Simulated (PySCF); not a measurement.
**A survey of ²⁹Si NMR shifts**

[PySCF: shielding tensors at PBE0/pcSseg-1 (GIAO); coordinates at the GFN2-xTB level; non-relativistic; one computed conformer; one averaged value for each set of equivalent atoms; no solvent model]

Shieldings were converted by a linear fit to measured shifts: ²⁹Si (scatter 8.9 ppm rms, 25.8 ppm with the 6 outliers that the fit left out vs TMS, solution or neat liquid). A few per cent of atoms miss by over 2 rms, more outside the fitted compound classes.

Problem. Give the ²⁹Si shifts of `CNC(=O)[C@@H]([SiH3])C[SiH2]C`, `C#C[C@@H]1CN[SiH2]N1`, `C#CC[C@@H]1C[SiH2][SiH2]1`, `C=CN([SiH2]O[SiH3])C(C)C`, `N#CC[C@@H]1C=CC[SiH2]1`.

Solution. 
| compound | environment | δ (ppm) |
| --- | --- | --- |
| [CH3:1][NH:2][C:3](=[O:4])[C@@H:5]([SiH3:6])[CH2:7][SiH2:8][CH3:9] | Si8: silicon bonded to 2 C, 2 H | -45.8 |
| [CH3:1][NH:2][C:3](=[O:4])[C@@H:5]([SiH3:6])[CH2:7][SiH2:8][CH3:9] | Si6: silicon bonded to C, 3 H | -71.7 |
| C#C[C@@H]1CN[SiH2]N1 | silicon bonded to 2 N, 2 H, in a 5-membered ring | -28.5 |
| [CH:1]#[C:2][CH2:3][C@@H:4]1[CH2:5][SiH2:6][SiH2:7]1 | Si7: silicon bonded to C, Si, 2 H, in a 4-membered ring | -50.0 |
| [CH:1]#[C:2][CH2:3][C@@H:4]1[CH2:5][SiH2:6][SiH2:7]1 | Si6: silicon bonded to C, Si, 2 H, in a 4-membered ring | -63.7 |
| [CH2:1]=[CH:2][N:3]([SiH2:4][O:5][SiH3:6])[CH:7]([CH3:8])[CH3:9] | Si4: silicon bonded to N, O, 2 H | -40.3 |
| [CH2:1]=[CH:2][N:3]([SiH2:4][O:5][SiH3:6])[CH:7]([CH3:8])[CH3:9] | Si6: silicon bonded to O, 3 H | -43.3 |
| N#CC[C@@H]1C=CC[SiH2]1 | silicon bonded to 2 C, 2 H, in a 5-membered ring | -29.9 |

Problem. Order these by ²⁹Si shift, lowest first.
A. N[SiH2]n1cccc1
B. Cc1cnn([SiH3])c1
C. Cc1cpc([SiH3])c(F)n1

Solution. C (-67.9 ppm, silicon bonded to C, 3 H), B (-47.9 ppm, silicon bonded to N, 3 H), A (-34.2 ppm, silicon bonded to 2 N, 2 H).

Cost: 8 timed runs behind this (PBE0/pcSseg-1 NMR shielding; inputs of 15 to 24 atoms) took 20 s to 2.1 min of wall time each (median 67 s), on one thread of various AMD EPYC, Arm Neoverse and Intel Xeon processors (where recorded). Some hosts were shared with other jobs, which can slow a run.
